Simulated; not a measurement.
Consider the formal hydrolysis of a C–B bond: `BBC(F)C=C` + H₂O → `C=CC(O)F` + `BB`.

Gas-phase electronic energies from the program, PBE0-D4/def2-TZVP geometries. CCSD(T)/CBS is the MP2 limit (def2-TZVPP, def2-QZVPP) plus CCSD(T) − MP2 in def2-TZVPP, frozen cores. This one scheme is used for every species. Functionals use def2-TZVPP. Each species was taken in one conformer, which may not be the lowest.

```
             level  ΔE (kJ/mol)  difference from CCSD(T)/CBS
         r2SCAN-D4         37.0                         -5.8
           PBE0-D4         40.5                         -2.3
           ωB97X-V         29.5                        -13.3
           ωB97M-V         34.7                         -8.1
            B2PLYP         32.9                         -9.9
               PBE         37.3                         -5.5
            r2SCAN         35.5                         -7.3
              PBE0         36.1                         -6.7
     HF/def2-TZVPP         10.1                        -32.7
    MP2/def2-TZVPP         45.6                          2.8
SCS-MP2/def2-TZVPP         37.0                         -5.8
CCSD(T)/def2-TZVPP         37.0                         -5.8
     HF/def2-QZVPP         10.9                        -31.9
SCS-MP2/def2-QZVPP         40.5                         -2.3
      HF/CBS(def2)         11.0                        -31.8
    CCSD/CBS(def2)         39.6                         -3.2
       CCSD(T)/CBS         42.8                            0
```

Largest T1 diagnostic among the species: 0.012.

In def2-TZVPP, CCSD(T) changes the Hartree–Fock value by +26.9 kJ/mol (the triples alone add +3.2 kJ/mol) and MP2 changes it by +35.5 kJ/mol. The D4 term adds +7.6 kJ/mol with B3LYP and +4.4 kJ/mol with PBE0; it sums over pairs of atoms, weighted by their polarisabilities, and B3LYP, whose exchange is more repulsive, gets the larger term.

B3LYP here is the variant with VWN-RPA as its local correlation; programs differ in this.

CCSD(T)/CBS has its own doubt, a few kJ/mol and more with outer-core shells, so smaller differences from it don't rank the levels.

Wall-clock times of runs on species here (3 to 13 atoms): PBE0-D4/def2-TZVPP single point (4 runs), 0.2 to 1.6 s each on 2 to 4 threads; CCSD(T)/def2-QZVPP single point, 1.4 s on 2 threads; wB97X-V/def2-TZVPP single point (4 runs), 0.5 to 4.7 s each on 2 to 4 threads; wB97M-V/def2-TZVPP single point (4 runs), 0.55 to 7 s each on 2 to 4 threads; PBE0-D4/def2-TZVP relaxation (4 runs), 0.8 to 23 s each on 2 to 4 threads; CCSD(T)/def2-TZVPP single point (4 runs), 0.3 to 87 s each on 2 to 4 threads. They ran on various AMD EPYC and Arm Neoverse processors (where recorded). Some hosts were shared, and the program was a development build.
